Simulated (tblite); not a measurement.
Compound: C₅H₁₅NOSi₂.
Bonds: C1–C2 (double), C2–N3, N3–Si4, Si4–O5, O5–Si6, N3–C7, C7–C8, C7–C9. Hydrogens: H10, H11 on C1; H12 on C2; H13, H14 on Si4; H15, H16, H17 on Si6; H18 on C7; H19, H20, H21 on C8; H22, H23, H24 on C9.

The geometry is computed with GFN2-xTB (gas phase).

(1) What internal coordinates does the optimisation give?

Answers

(1) 
```
                     bond  length (Å)   order
                    C1=C2       1.327  double
                    C2–N3       1.378  single
                   N3–Si4       1.730  single
                   Si4–O5       1.617  single
                   O5–Si6       1.614  single
                    N3–C7       1.457  single
             C7–C8, C7–C9       1.530  single
                   C1–H10       1.074  single
                   C1–H11       1.075  single
                   C2–H12       1.081  single
         Si4–H13, Si4–H14       1.463  single
Si6–H15, Si6–H16, Si6–H17       1.462  single
                   C7–H18       1.092  single
  C8–H19 and 5 like bonds       1.087  single
```

Bonds in one row agree within 0.01 Å and their mean is given. Orders are formal, as drawn. A selection of angles:
```
      angle  degrees
  C2–C1–H10    122.6
  C2–C1–H11    120.3
 H10–C1–H11    117.1
   C1–C2–N3    126.5
  C1–C2–H12    118.8
  N3–C2–H12    114.7
  C2–N3–Si4    120.9
   C2–N3–C7    117.1
  Si4–N3–C7    122.1
  N3–Si4–O5    106.9
 N3–Si4–H13    111.9
 O5–Si4–H13    104.5
 O5–Si4–H14    107.1
H13–Si4–H14    114.9
 Si4–O5–Si6    163.6
 O5–Si6–H15    108.6
 O5–Si6–H16    105.3
 O5–Si6–H17    106.8
H15–Si6–H16    111.5
   N3–C7–C8    111.9
  N3–C7–H18    105.9
   C8–C7–C9    111.7
  C8–C7–H18    107.8
  C7–C8–H19    111.6
  C7–C8–H20    109.7
 H19–C8–H20    108.3
 H20–C8–H21    108.8
```

Dihedral angles: C1–C2–N3–Si4 4° (synperiplanar); C2–N3–Si4–O5 177° (antiperiplanar); N3–Si4–O5–Si6 -121° (anticlinal); C2–N3–C7–C8 60° (synclinal). The mirror-image conformer, all signs reversed, is as good.

The C–N distances run from 1.378 Å (C2–N3, drawn single) to 1.457 Å (N3–C7, drawn single), a spread of 0.079 Å. The 3 C–C bonds span 1.327 Å (C1=C2, drawn double) to 1.530 Å (C7–C9, drawn single), a spread of 0.203 Å. Si4 (oxygen-bound silicon) is distorted tetrahedral (angles from 104.5° to 114.9°). Si6 (oxygen-bound silicon) is distorted tetrahedral (angles from 105.3° to 112.4°). Of the pairs four or more bonds apart, Si4···H10 is among the closest relative to their van der Waals radii: 2.74 Å, 83 % of the sum of Bondi's values. N3 (silicon-bound nitrogen) is planar (angles 122.1°, 120.9° and 117.1°, sum 360.0°, 0.01 Å off the plane of its three neighbours).

Point group: C1 (no symmetry element, even within 0.4 Å). GFN2-xTB frequencies show an imaginary mode (37i cm⁻¹), so the point is no minimum at that level. 3 starts were optimised and ended at 0.00, 1.62 and 2.38 kcal/mol (GFN2-xTB); the lowest of these is shown.

Hardware: Arm Neoverse N1, one thread, no GPU (shared host). Cost: 2.8 s. These figures are those of the optimisation.
